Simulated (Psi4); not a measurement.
The Psi4 input:
```
memory 2 GB

molecule {
0 1
  Se   -0.00300693    0.00470149    0.44248318
  Cl    1.06172155   -1.32656609   -0.82096840
  Cl    1.81230429    1.45883554    0.39654014
  Cl   -1.05027581    1.30867012   -0.86332068
  Cl   -1.81773616   -1.45034255    0.40278258
}

set basis def2-tzvp

energy('scf')
print_variables()
```

Task: What is the computed dipole moment (Psi4 with HF/def2-TZVP)?

Result: 0.35 D

Task: What is the computed total energy (HF/def2-TZVP)?

Result: -4237.832468 Ha

Task: What is the computed nuclear repulsion energy (HF/def2-TZVP)?

Result: 824.7794 Eh

Task: What is the computed number of basis functions (HF/def2-TZVP)?

Result: 196
